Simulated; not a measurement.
Reactions of CH$_{5}$BClGa (`B[CH](Cl)[GaH2]`).

Calculated with an electronic-structure code (gas phase, PBE0-D4/def2-TZVP geometries, no zero-point term in ΔE). CCSD(T)/CBS is the MP2 limit (def2-TZVPP, def2-QZVPP) plus CCSD(T) − MP2 in def2-TZVPP, frozen cores. This one scheme is used for every species, atoms too. No spin–orbit coupling; open shells (•) take unrestricted orbitals. Spin–orbit coupling would lower the free atoms: a little for B, C, Cl; clearly for Ga. Bonds to Ga are less sure, by a few kJ/mol each and by 10 to 20 or more in all where they break to atoms, as the def2 sets lack core-valence functions. Scalar relativity is left out up to krypton. Each species was taken in one conformer, which may not be the lowest. Close contacts that the SMILES don't draw, and that count in the energies: Ga···Cl 2.52 Å in `B[CH](Cl)[GaH2]`.

(1) Order these by ΔE at CCSD(T)/CBS, lowest first. (An estimate is asked.)
A. `B[CH](Cl)[GaH2]` + H₂ → `B[CH2][GaH2]` + HCl
B. `B[CH](Cl)[GaH2]` + `COC` → `CO[CH2][GaH2]` + `BCCl`
C. `B[CH](Cl)[GaH2]` + PH₃ → `[PH2][GaH2]` + `BCCl`
D. `B[CH](Cl)[GaH2]` + CH₃NH₂ → `C[NH][GaH2]` + `BCCl`
E. `B[CH](Cl)[GaH2]` → B• + C• + Cl• + Ga• + 5 H•
F. `B[CH](Cl)[GaH2]` + `O[SiH](S)Cl` → `S[SiH](Cl)[O][GaH2]` + `BCCl`
G. `B[CH](Cl)[GaH2]` + `F[SiH3]` → `B[CH]([GaH2])[SiH2]F` + HCl
H. `B[CH](Cl)[GaH2]` + H₂ → `BCCl` + `[GaH3]`

Largest T1 diagnostic: 0.015, for `C[NH][GaH2]`.

Answers

(1) G (-0.88 eV), A (-0.75 eV), F (-0.52 eV), D (-0.16 eV), C (-0.06 eV), H (+0.32 eV), B (+0.74 eV), E (+28.64 eV).

Wall times of runs on species here (2 to 12 atoms): PBE0-D4/def2-TZVPP single point (16 runs), 0.05 to 13 s each; PBE0-D4/def2-TZVP relaxation (16 runs), 0.15 s to 3 min each; MP2/def2-QZVPP single point (10 runs), 4.9 to 46 s each; PBE0-D4/def2-TZVP vibrational analysis (15 runs), 0.15 s to 4.1 min each. They ran on 2 to 4 threads of various Arm Neoverse processors (where recorded). Some hosts were shared with other jobs. The program was a development build.
